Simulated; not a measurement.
All-electron atom: the seaborgium ion Sg1.1+ in [Rn] 5f14 6d(up 2.9, down 0) 7s2 (fractional occupations, a model configuration).

All-electron calculation, scalar-relativistic Kohn-Sham, BLYP, spin-polarised, spherical densities, finite nucleus; Fermi nuclear charge, rms radius 5.97 fm (estimated from 0.836 A^(1/3) + 0.57 fm). Program: a radial shooting solver on a logarithmic mesh with Libxc functionals.

Energy parts (eV):
part                       energy
total                 -1100853.62
kinetic                1394654.18
electron-nucleus      -2877002.41
Hartree                 398238.90
exchange-correlation    -16744.29

Orbitals (lengths in bohr, moments of r in powers of bohr; r(max) is where P^2 peaks):
orbital  occ.  eigenvalue (eV)    r(max)
1s down     1        -165722.6  0.006076
1s up       1        -165722.6  0.006076
2s up       1        -32857.43   0.03813
2s down     1        -32857.37   0.03813
2p up       3        -25615.13   0.03432
2p down     3        -25615.07   0.03432
3s up       1        -8668.648    0.1094
3s down     1        -8668.630    0.1094
3p up       3        -6718.481    0.1161
3p down     3        -6718.462    0.1161
3d up       5        -5390.236   0.09576
3d down     5        -5390.196   0.09576
4s up       1        -2398.050    0.2424
4s down     1        -2398.000    0.2424
4p up       3        -1765.282    0.2667
4p down     3        -1765.237    0.2667
4d up       5        -1259.172    0.2692
4d down     5        -1259.118    0.2692
4f up       7        -767.7151    0.2282
4f down     7        -767.6645    0.2282
5s up       1        -588.8109    0.4874
5s down     1        -588.6871    0.4874
5p up       3        -381.9029    0.5515
5p down     3        -381.7966    0.5516
5d up       5        -203.1099    0.6103
5d down     5        -203.0055    0.6103
6s up       1        -100.7418    0.9984
6s down     1        -100.1418    0.9967
6p up       3         -50.6438     1.219
6p down     3         -49.4971     1.214
5f up       7         -39.6789    0.7035
5f down     7         -39.3718    0.7031
7s up       1         -15.3629     2.421
7s down     1         -14.2062     2.453
6d up     2.9         -13.2012     1.704
6d down     0         -11.7529     1.699

The highest occupied level is 6d up at -13.201 eV. Spin moment in Bohr magnetons: 2.9. The spin density at the nucleus is -2.82 e/bohr^3 (1s -0.11, 2s -3.80, 3s 1.45, 4s 2.31, 5s 0.55, 6s -70.19, 7s 66.98). The density falls to 0.001 e/bohr^3 at r = 4.42 bohr. Summed over all electrons, <r^2> = 71.21 bohr^2, which gives a Langevin (diamagnetic) susceptibility term of -56.4 x 10^-6 cm^3/mol. The electron density at the nucleus is 2.342e+07 e/bohr^3 (large components only).

The run behind this took 0.38 s (wall time) on one thread (processor not recorded).
